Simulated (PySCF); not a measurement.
Species: C₄H₂F₃NO.
Atom-mapped SMILES: `[N:1]#[C:2][CH2:3][C:4](=[O:5])[C:6]([F:7])([F:8])[F:9]` (hydrogens: H10, H11 on C3)

Geometry (PBE0-D3(BJ)/def2-SVP, Å), atoms numbered from 1 in this order:
```
atom  x, y, z in Å
N1    -2.3744    0.8287   -1.2062
C2    -1.7230    0.1533   -0.5309
C3    -0.9154   -0.6988    0.3285
C4     0.4101   -0.0976    0.7758
O5     0.7783   -0.1121    1.9112
C6     1.3151    0.4958   -0.3283
F7     0.8931    1.7141   -0.6495
F8     1.2587   -0.2711   -1.4197
F9     2.5648    0.5656    0.0838
H10   -1.4736   -0.9619    1.2385
H11   -0.6896   -1.6324   -0.2164
```

Computed with PySCF at PBE0/def2-SVPD, non-relativistic, on one gas-phase PBE0-D3(BJ)/def2-SVP geometry that isn't relaxed in the solvent. The solvent is an IEF-PCM continuum (van der Waals radii × 1.2). The model holds no explicit solvent molecules, cavitation or dispersion.

```
                medium  total energy (Eh)  HOMO (eV)  LUMO (eV)  dipole (D)
             gas phase        -582.096747     -9.106     -2.568       2.995
chloroform (ε = 4.711)        -582.106696     -8.911     -2.299       3.708
```

Question: What is E(solvent) − E(gas) in chloroform, in kcal/mol?

Answer: -582.106696 − (-582.096747) = -0.009949 Eh = -6.24 kcal/mol.

Question: Scale it by Onsager's factor (ε − 1)/(2ε + 1) to cyclohexane (ε = 2.017), and compare with the calculation.

Answer: The factor goes from 0.356 to 0.202, a ratio of 0.567, which gives -3.54 kcal/mol. The calculation gives -3.36 kcal/mol (total energy -582.102100 Eh), so the scaled value is 5.4 % too large in size.

Question: Scale the changes of the other columns the same way. What are the values in cyclohexane?

Answer: 
```json
{"quantity": "HOMO (eV)", "scaled": "-8.995", "computed": "-8.992", "difference": "-0.003"}
{"quantity": "LUMO (eV)", "scaled": "-2.415", "computed": "-2.415", "difference": "0.000"}
{"quantity": "dipole (D)", "scaled": "3.399", "computed": "3.371", "difference": "+0.028"}
```

Question: How does each lowering split into the polarisation term (half the interaction with the induced surface charges) and the distortion of the solute's density?

Answer: chloroform: -7.24 + 1.00 kcal/mol, the distortion taking back 14 % of the polarisation term; cyclohexane: -3.65 + 0.29 kcal/mol, the distortion taking back 8 % of the polarisation term.

Timing: 3 timed runs behind this (TDDFT PBE0/def2-SVPD; inputs of 11 atoms) needed 58 to 75 s of wall time each, on one thread of Arm Neoverse N1. The hosts were shared with other jobs.
